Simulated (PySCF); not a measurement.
C8H6F3 (charge +1).
Z-matrix (Å and degrees, GFN2-xTB geometry), rows numbered from 1:
```
F 
C   1  1.3329
F   2  1.3344  1  107.72
F   2  1.3256  1  108.13  3  -116.62
C   2  1.5376  1  110.21  3   119.60
C   5  1.3943  2  113.58  1   -53.36
C   6  1.3906  5  128.31  2  -179.54
C   7  1.3913  6  128.63  5     0.01
C   8  1.3932  7  128.55  6     0.14
C   9  1.3909  8  128.59  7     0.06
C   5  1.3913  2  117.40  1   127.29
H   6  1.0864  5  115.74  2     0.70
H   7  1.0844  6  115.40  5  -179.94
H   8  1.0848  7  115.66  6   179.97
H   9  1.0847  8  115.75  7  -179.99
H  10  1.0846  9  115.91  8   179.84
H  11  1.0858  5  116.05  2    -0.77
```

NICS = −σ at a ghost point: NICS(0) at the centroid of the ring atoms, NICS(1) 1 Å to either side along the normal of their mean plane, zz for the tensor component along that normal. Level: GIAO PBE0/pcSseg-1 (PySCF, non-relativistic, gas phase) on the GFN2-xTB geometry, one conformer.

Ring bond lengths (Å), with Mayer bond orders in brackets: C5–C6 1.394 (1.33), C6–C7 1.391 (1.44), C7–C8 1.391 (1.42), C8–C9 1.393 (1.42), C9–C10 1.391 (1.43), C10–C11 1.392 (1.43), C11–C5 1.391 (1.39).

**Question.** Give the NICS values of each ring in ppm.

**Answer.** 
| ring | type | NICS(0) | NICS(1), two faces | NICS(1)zz, two faces | rms pucker (Å) | centre to ring atoms, mean (Å) |
| --- | --- | --- | --- | --- | --- | --- |
| C5–C6–C7–C8–C9–C10–C11 | 7-membered carbocycle; formal bonds all aromatic | -6.2 | -10.1 / -10.1 | -25.7 / -25.7 | 0.00 | 1.60 |

**Question.** What can be read from them?

**Answer.** 
- C5–C6–C7–C8–C9–C10–C11: mean NICS(1)zz -25.7 ppm, shielded, aromatic by this magnetic criterion (flat ring, no four-coordinate atom).

**Question.** How equal are the bonds by HOMA? Use HOMA with the parameters of Krygowski (1993).

**Answer.** 
- C5–C6–C7–C8–C9–C10–C11: HOMA 1.00 = 1 − EN − GEO, with mean bond length 1.392 Å, EN = α(Ropt − mean)² = 0.004 and GEO = α × variance = 0.000. The geometric and the magnetic index point the same way.

**Question.** At the second NICS(1) probe listed for ring C5–C6–C7–C8–C9–C10–C11, 1 Å off the ring, what do the in-plane components average?

**Answer.** The isotropic value is a third of the trace: (3 × -10.1 − (-25.7))/2 = -2.3 ppm.

**Question.** Give the inner angles of the rings and the Hirshfeld charges of the ring atoms.

**Answer.** 
- C5–C6–C7–C8–C9–C10–C11: C5 129.0° (+0.040 e), C6 128.3° (+0.041 e), C7 128.6° (+0.051 e), C8 128.6° (+0.054 e), C9 128.6° (+0.052 e), C10 128.8° (+0.053 e), C11 128.1° (+0.038 e); sum 900.0° against 900° for a flat convex ring.

The PBE0/pcSseg-1 NMR shielding run behind this (17 atoms in its input) took 57 s of wall time on one thread of Arm Neoverse V1, with a peak memory of 0.96 GiB. The machine was shared with other jobs, which can slow a run.
